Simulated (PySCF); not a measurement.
Isomers of C5H15PSi, from PySCF 2.14.0, PBE0-D3(BJ)/def2-SVP geometry optimisation, gas phase. One conformer each, no zero-point energy, no frequencies.

**Question.** Which is lower in electronic energy at this level?
A. `[CH3:1][CH:2]([CH3:3])[P:4]([CH3:5])[CH2:6][SiH3:7]` with C1–C2–P4–C5 -67°, C2–P4–C6–Si7 177°: A = 3102, B = 923.4, C = 766.6 MHz, dipole 1.67 D
B. `CP(C)[Si](C)(C)C`: A = 2043, B = 1264, C = 1121 MHz, dipole 1.38 D

**Answer.** B. That is `CP(C)[Si](C)(C)C`, 27.9 kcal/mol below the other.

```
          SMILES                                         mapped SMILES      E (Eh)  relative (kcal/mol)  relative (kJ/mol)  dipole (D)
CP(C)[Si](C)(C)C  [CH3:1][P:2]([CH3:3])[Si:4]([CH3:5])([CH3:6])[CH3:7]  -829.63373                  0.0                0.0        1.38
CC(C)P(C)C[SiH3]   [CH3:1][CH:2]([CH3:3])[P:4]([CH3:5])[CH2:6][SiH3:7]  -829.58931                 27.9              116.6        1.67
```

Cost: of two timed runs behind this (PBE0-D3(BJ)/def2-SVP geometry optimisation; inputs of 22 atoms), the shorter needed 2.5 min of wall time and the longer 2.7 min, on one thread of Arm Neoverse V2 or Intel Xeon Platinum 8488C. The hosts were shared with other jobs, which can slow a run.
